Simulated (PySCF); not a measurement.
PySCF input for Al(H)2(Me)(MeCN) (C3H8AlN), SMILES CC#N.[CH3][AlH2] (of its parts, which are bonded in the computed structure), neutral, multiplicity 1, PBE/def2-TZVP. Geometry optimised at B3LYP-D3(BJ)/def2-SVP. The structure was generated by enumeration; whether it is a known compound was not checked.

```python
import numpy as np
from pyscf import gto, scf, dft, lo
from pyscf.data import radii
from pyscf.prop.polarizability import rks as pol

mol = gto.M(
    atom='''
    Al   -1.52859400    0.48059097    0.26220927
    H    -2.13555267   -0.58785818    1.29021177
    H    -2.20228992    0.54793202   -1.18984131
    C    -0.76769581    2.15227555    1.00744812
    H    -1.57442868    2.83155208    1.33745557
    H    -0.16762050    2.71062411    0.26730697
    H    -0.12771384    1.97009457    1.88881783
    C     2.38272181   -1.77671713   -0.88034554
    C     1.16139899   -1.07554925   -0.52449713
    N     0.19026766   -0.52132158   -0.24327998
    H     3.25479266   -1.22637362   -0.49633954
    H     2.46085083   -1.85756486   -1.97501261
    H     2.37326052   -2.78689282   -0.44399219
    ''',
    basis='def2-TZVP',
    charge=0,
    spin=0,
    max_memory=1600,
    verbose=4,
)
mf = dft.RKS(mol, xc='pbe').density_fit(auxbasis='def2-universal-jkfit')
mf.grids.level = 3
mf.conv_tol = 1e-10
mf.max_cycle = 100
mf.kernel()
mf.analyze()

# [left out here: the lines that compute and print the populations, bond orders and multipoles]
```

It prints:

```
PySCF version 2.14.0

[INPUT] verbose = 4
[INPUT] num. atoms = 13
[INPUT] num. electrons = 46
[INPUT] charge = 0
[INPUT] spin (= nelec alpha-beta = 2S) = 0
[INPUT] symmetry False subgroup None
[INPUT] Mole.unit = angstrom
[INPUT] Symbol           X                Y                Z      unit          X                Y                Z       unit  Magmom
[INPUT]  1 Al    -1.528594000000   0.480590970000   0.262209270000 AA   -2.888624015653   0.908185311239   0.495503707622 Bohr   0.0
[INPUT]  2 H     -2.135552670000  -0.587858180000   1.290211770000 AA   -4.035609670884  -1.110890960285   2.438146887990 Bohr   0.0
[INPUT]  3 H     -2.202289920000   0.547932020000  -1.189841310000 AA   -4.161724795690   1.035441452680  -2.248474207594 Bohr   0.0
[INPUT]  4 C     -0.767695810000   2.152275550000   1.007448120000 AA   -1.450734827876   4.067211334098   1.903801031508 Bohr   0.0
[INPUT]  5 H     -1.574428680000   2.831552080000   1.337455570000 AA   -2.975239007860   5.350857938643   2.527424731074 Bohr   0.0
[INPUT]  6 H     -0.167620500000   2.710624110000   0.267306970000 AA   -0.316756837863   5.122337194543   0.505136964487 Bohr   0.0
[INPUT]  7 H     -0.127713840000   1.970094570000   1.888817830000 AA   -0.241344179917   3.722939176793   3.569348397895 Bohr   0.0
[INPUT]  8 C      2.382721810000  -1.776717130000  -0.880345540000 AA    4.502691651928  -3.357508776523  -1.663611965582 Bohr   0.0
[INPUT]  9 C      1.161398990000  -1.075549250000  -0.524497130000 AA    2.194726012446  -2.032493515981  -0.991155928820 Bohr   0.0
[INPUT] 10 N      0.190267660000  -0.521321580000  -0.243279980000 AA    0.359553767762  -0.985155009026  -0.459732533790 Bohr   0.0
[INPUT] 11 H      3.254792660000  -1.226373620000  -0.496339540000 AA    6.150666719645  -2.317510268191  -0.937945795393 Bohr   0.0
[INPUT] 12 H      2.460850830000  -1.857564860000  -1.975012610000 AA    4.650334102109  -3.510288844016  -3.732232925462 Bohr   0.0
[INPUT] 13 H      2.373260520000  -2.786892820000  -0.443992190000 AA    4.484812405043  -5.266464168317  -0.839023640546 Bohr   0.0

nuclear repulsion = 188.71979800791
number of shells = 89
number of NR pGTOs = 311
number of NR cGTOs = 209
basis = def2-TZVP
ecp = {}


******** <class 'pyscf.df.df_jk.DFRKS'> ********
method = DFRKS
initial guess = minao
damping factor = 0
level_shift factor = 0
DIIS = <class 'pyscf.scf.diis.CDIIS'>
diis_start_cycle = 1
diis_space = 8
diis_damp = 0
SCF conv_tol = 1e-10
SCF conv_tol_grad = None
SCF max_cycles = 100
direct_scf = False
XC library pyscf.dft.libxc version 7.1.2
    S. Lehtola, C. Steigemann, M. J. T. Oliveira, and M. A. L. Marques,  SoftwareX 7, 1–5 (2018)
XC functionals = pbe
    J. P. Perdew, K. Burke, and M. Ernzerhof,  Phys. Rev. Lett. 77, 3865 (1996)
    J. P. Perdew, K. Burke, and M. Ernzerhof,  Phys. Rev. Lett. 78, 1396 (1997)
    J. P. Perdew, K. Burke, and M. Ernzerhof,  Phys. Rev. Lett. 77, 3865 (1996)
    J. P. Perdew, K. Burke, and M. Ernzerhof,  Phys. Rev. Lett. 78, 1396 (1997)
radial grids:
    Treutler-Ahlrichs [JCP 102, 346 (1995); DOI:10.1063/1.469408] (M4) radial grids

becke partition: Becke, JCP 88, 2547 (1988); DOI:10.1063/1.454033
pruning grids: <function nwchem_prune>
grids dens level: 3
symmetrized grids: False
atomic radii adjust function: <function treutler_atomic_radii_adjust>
small_rho_cutoff = 0
Set gradient conv threshold to 1e-05
Initial guess from minao.
tot grids = 153904
init E= -415.995588346059
  HOMO = -0.308726881867413  LUMO = -0.0747682984411635  gap/eV = 6.36634
cycle= 1 E= -415.882547569891  delta_E= 0.113  |g|= 0.678  |ddm|= 2.67
  HOMO = -0.0927900448061223  LUMO = -0.0446191404226326  gap/eV = 1.31080
cycle= 2 E= -415.389794782084  delta_E= 0.493  |g|=  1.5  |ddm|= 1.73
  HOMO = -0.200137596013554  LUMO = -0.0460028702420504  gap/eV = 4.19422
cycle= 3 E= -415.96820190921  delta_E= -0.578  |g|= 0.402  |ddm|=  1.3
  HOMO = -0.206116409631599  LUMO = -0.0618571181126931  gap/eV = 3.92550
cycle= 4 E= -416.000328415636  delta_E= -0.0321  |g|= 0.152  |ddm|= 0.257
  HOMO = -0.205811115551632  LUMO = -0.072977645566869  gap/eV = 3.61458
cycle= 5 E= -416.005303251986  delta_E= -0.00497  |g|= 0.0472  |ddm|= 0.125
  HOMO = -0.207627567232902  LUMO = -0.0678185210135248  gap/eV = 3.80440
cycle= 6 E= -416.005872019334  delta_E= -0.000569  |g|= 0.00816  |ddm|= 0.0353
  HOMO = -0.207491351151711  LUMO = -0.0682713583434073  gap/eV = 3.78837
cycle= 7 E= -416.005891752264  delta_E= -1.97e-05  |g|= 0.00165  |ddm|= 0.00892
  HOMO = -0.207616320700879  LUMO = -0.068120930573553  gap/eV = 3.79586
cycle= 8 E= -416.005892510334  delta_E= -7.58e-07  |g|= 0.00051  |ddm|= 0.00158
  HOMO = -0.207621493051891  LUMO = -0.0680730597407847  gap/eV = 3.79731
cycle= 9 E= -416.005892577388  delta_E= -6.71e-08  |g|= 0.000153  |ddm|= 0.000501
  HOMO = -0.207625248955934  LUMO = -0.0680970137827015  gap/eV = 3.79676
cycle= 10 E= -416.00589258416  delta_E= -6.77e-09  |g|= 2.92e-05  |ddm|= 0.000151
[...]
pop of  3 C 5s            0.00034
pop of  3 C 2px           1.13716
pop of  3 C 2py           1.25652
pop of  3 C 2pz           1.14033
pop of  3 C 3px           0.00067
pop of  3 C 3py           0.00264
pop of  3 C 3pz           0.00152
pop of  3 C 4px           0.00011
pop of  3 C 4py           0.00010
pop of  3 C 4pz           0.00027
pop of  3 C 3dxy          0.00041
pop of  3 C 3dyz          0.00027
pop of  3 C 3dz^2         0.00026
pop of  3 C 3dxz          0.00064
pop of  3 C 3dx2-y2       0.00010
pop of  3 C 4dxy          0.00028
pop of  3 C 4dyz          0.00023
pop of  3 C 4dz^2         0.00014
pop of  3 C 4dxz          0.00026
pop of  3 C 4dx2-y2       0.00011
pop of  3 C 4f-3          0.00017
pop of  3 C 4f-2          0.00080
pop of  3 C 4f-1          0.00003
pop of  3 C 4f+0          0.00002
pop of  3 C 4f+1          0.00054
pop of  3 C 4f+2          0.00015
pop of  3 C 4f+3          0.00010
pop of  4 H 1s            0.87277
pop of  4 H 2s            0.00306
pop of  4 H 3s            0.00199
pop of  4 H 2px           0.00035
pop of  4 H 2py           0.00037
pop of  4 H 2pz           0.00012
pop of  5 H 1s            0.88220
pop of  5 H 2s            0.00349
pop of  5 H 3s            0.00199
pop of  5 H 2px           0.00018
pop of  5 H 2py           0.00032
pop of  5 H 2pz           0.00034
pop of  6 H 1s            0.88217
pop of  6 H 2s            0.00349
pop of  6 H 3s            0.00199
pop of  6 H 2px           0.00019
pop of  6 H 2py           0.00029
pop of  6 H 2pz           0.00035
pop of  7 C 1s            1.99984
pop of  7 C 2s            1.01922
pop of  7 C 3s            0.00304
pop of  7 C 4s            0.00180
pop of  7 C 5s            0.00012
pop of  7 C 2px           1.04436
pop of  7 C 2py           1.12250
pop of  7 C 2pz           1.15115
pop of  7 C 3px           0.00430
pop of  7 C 3py           0.00338
pop of  7 C 3pz           0.00304
pop of  7 C 4px           0.00122
pop of  7 C 4py           0.00064
pop of  7 C 4pz           0.00043
pop of  7 C 3dxy          0.00142
pop of  7 C 3dyz          0.00090
pop of  7 C 3dz^2         0.00135
pop of  7 C 3dxz          0.00059
pop of  7 C 3dx2-y2       0.00068
pop of  7 C 4dxy          0.00008
pop of  7 C 4dyz          0.00005
pop of  7 C 4dz^2         0.00014
pop of  7 C 4dxz          0.00008
pop of  7 C 4dx2-y2       0.00017
pop of  7 C 4f-3          0.00096
pop of  7 C 4f-2          0.00006
pop of  7 C 4f-1          0.00005
pop of  7 C 4f+0          0.00122
pop of  7 C 4f+1          0.00006
pop of  7 C 4f+2          0.00005
pop of  7 C 4f+3          0.00005
pop of  8 C 1s            1.99984
pop of  8 C 2s            0.94122
pop of  8 C 3s            0.00737
pop of  8 C 4s            0.00078
pop of  8 C 5s            0.00027
pop of  8 C 2px           0.98393
pop of  8 C 2py           0.93099
pop of  8 C 2pz           0.91238
pop of  8 C 3px           0.00705
pop of  8 C 3py           0.00430
pop of  8 C 3pz           0.00327
pop of  8 C 4px           0.00091
pop of  8 C 4py           0.00046
pop of  8 C 4pz           0.00028
pop of  8 C 3dxy          0.00159
pop of  8 C 3dyz          0.00037
pop of  8 C 3dz^2         0.00073
pop of  8 C 3dxz          0.00098
pop of  8 C 3dx2-y2       0.00132
pop of  8 C 4dxy          0.00021
pop of  8 C 4dyz          0.00014
pop of  8 C 4dz^2         0.00009
pop of  8 C 4dxz          0.00034
pop of  8 C 4dx2-y2       0.00037
pop of  8 C 4f-3          0.00184
pop of  8 C 4f-2          0.00076
pop of  8 C 4f-1          0.00024
pop of  8 C 4f+0          0.00049
pop of  8 C 4f+1          0.00069
pop of  8 C 4f+2          0.00033
pop of  8 C 4f+3          0.00061
pop of  9 N 1s            1.99989
pop of  9 N 2s            1.39958
pop of  9 N 3s            0.00806
pop of  9 N 4s            0.00075
pop of  9 N 5s            0.00020
pop of  9 N 2px           1.30779
pop of  9 N 2py           1.19925
pop of  9 N 2pz           1.15941
pop of  9 N 3px           0.00216
pop of  9 N 3py           0.00106
pop of  9 N 3pz           0.00066
pop of  9 N 4px           0.00049
pop of  9 N 4py           0.00022
pop of  9 N 4pz           0.00013
pop of  9 N 3dxy          0.00343
pop of  9 N 3dyz          0.00064
pop of  9 N 3dz^2         0.00125
pop of  9 N 3dxz          0.00174
pop of  9 N 3dx2-y2       0.00208
pop of  9 N 4dxy          0.00019
pop of  9 N 4dyz          0.00006
pop of  9 N 4dz^2         0.00009
pop of  9 N 4dxz          0.00010
pop of  9 N 4dx2-y2       0.00013
pop of  9 N 4f-3          0.00074
pop of  9 N 4f-2          0.00030
pop of  9 N 4f-1          0.00009
pop of  9 N 4f+0          0.00020
pop of  9 N 4f+1          0.00026
pop of  9 N 4f+2          0.00014
pop of  9 N 4f+3          0.00024
pop of  10 H 1s           0.81536
pop of  10 H 2s           0.00539
pop of  10 H 3s           0.00305
pop of  10 H 2px          0.00049
pop of  10 H 2py          0.00015
pop of  10 H 2pz          0.00008
pop of  11 H 1s           0.81513
pop of  11 H 2s           0.00542
pop of  11 H 3s           0.00306
pop of  11 H 2px          0.00006
pop of  11 H 2py          0.00004
pop of  11 H 2pz          0.00062
pop of  12 H 1s           0.81506
pop of  12 H 2s           0.00542
pop of  12 H 3s           0.00306
pop of  12 H 2px          0.00005
pop of  12 H 2py          0.00057
pop of  12 H 2pz          0.00010
 [note: PySCF takes these on meta-Lowdin orbitals]
 ** Mulliken atomic charges  **
charge of    0Al =      0.35875
charge of    1H =     -0.16283
charge of    2H =     -0.16283
charge of    3C =     -0.64586
charge of    4H =      0.12134
charge of    5H =      0.11148
charge of    6H =      0.11151
charge of    7C =     -0.36296
charge of    8C =      0.19584
charge of    9N =     -0.09131
charge of   10H =      0.17547
charge of   11H =      0.17567
charge of   12H =      0.17574
Dipole moment(X, Y, Z, Debye):  6.83883, -3.50064, -1.79328
Mulliken charges [ 0.1888 -0.1372 -0.1372 -0.5806  0.1209  0.1131  0.1132 -0.2488 -0.0786
  0.1095  0.1785  0.1792  0.1793] spin [0. 0. 0. 0. 0. 0. 0. 0. 0. 0. 0. 0. 0.]
lowdin charges [-0.0493 -0.1141 -0.114  -0.5242  0.1334  0.1264  0.1264 -0.2506 -0.096
  0.2684  0.1644  0.1646  0.1646] spin [0. 0. 0. 0. 0. 0. 0. 0. 0. 0. 0. 0. 0.]
meta_lowdin charges [ 0.3588 -0.1628 -0.1628 -0.6459  0.1213  0.1115  0.1115 -0.363   0.1958
 -0.0913  0.1755  0.1757  0.1757] spin [0. 0. 0. 0. 0. 0. 0. 0. 0. 0. 0. 0. 0.]
IAO charges [ 0.5654 -0.2184 -0.2184 -0.8006  0.1489  0.1392  0.1392 -0.4642  0.2266
 -0.1377  0.2066  0.2068  0.2069] spin [0. 0. 0. 0. 0. 0. 0. 0. 0. 0. 0. 0. 0.]
bond order Al1-H2: Mayer 0.929, Wiberg (Lowdin) 0.911
bond order Al1-H3: Mayer 0.929, Wiberg (Lowdin) 0.911
bond order Al1-C4: Mayer 0.946, Wiberg (Lowdin) 1.160
bond order Al1-H5: Mayer 0.019, Wiberg (Lowdin) 0.107
bond order C4-H5: Mayer 0.949, Wiberg (Lowdin) 0.894
bond order Al1-H6: Mayer 0.013, Wiberg (Lowdin) 0.104
bond order C4-H6: Mayer 0.949, Wiberg (Lowdin) 0.901
bond order Al1-H7: Mayer 0.013, Wiberg (Lowdin) 0.104
bond order C4-H7: Mayer 0.949, Wiberg (Lowdin) 0.901
bond order Al1-C9: Mayer 0.017, Wiberg (Lowdin) 0.194
bond order C8-C9: Mayer 0.977, Wiberg (Lowdin) 1.408
bond order Al1-N10: Mayer 0.541, Wiberg (Lowdin) 0.770
bond order C8-N10: Mayer 0.052, Wiberg (Lowdin) 0.230
bond order C9-N10: Mayer 2.609, Wiberg (Lowdin) 2.996
bond order C8-H11: Mayer 0.936, Wiberg (Lowdin) 0.860
bond order C9-H11: Mayer -0.000, Wiberg (Lowdin) 0.107
bond order C8-H12: Mayer 0.936, Wiberg (Lowdin) 0.859
bond order C9-H12: Mayer -0.001, Wiberg (Lowdin) 0.107
bond order C8-H13: Mayer 0.936, Wiberg (Lowdin) 0.859
bond order C9-H13: Mayer -0.001, Wiberg (Lowdin) 0.107
dipole / D [ 6.8388 -3.5006 -1.7933] traceless quadrupole (Buckingham) / D A [[  3.7023 -11.964   -5.789 ]
 [-11.964    1.5777   4.4862]
 [ -5.789    4.4862  -5.28  ]]
ESP charges [ 0.6895 -0.3072 -0.3064 -0.5911  0.1157  0.098   0.0991 -0.6873  0.5265
 -0.369   0.2471  0.2427  0.2422]
Isotropic polarizability 79.875286305
Polarizability anisotropy 22.0074831039
 [note: both in bohr^3. PySCF forms this anisotropy from the diagonal elements alone, so it depends on the axes; the off-diagonal elements are large here (xy -16.35, xz -8.33, yz 8.86), and the true, rotation-invariant anisotropy is much larger]
```

Self-consistency was reached.
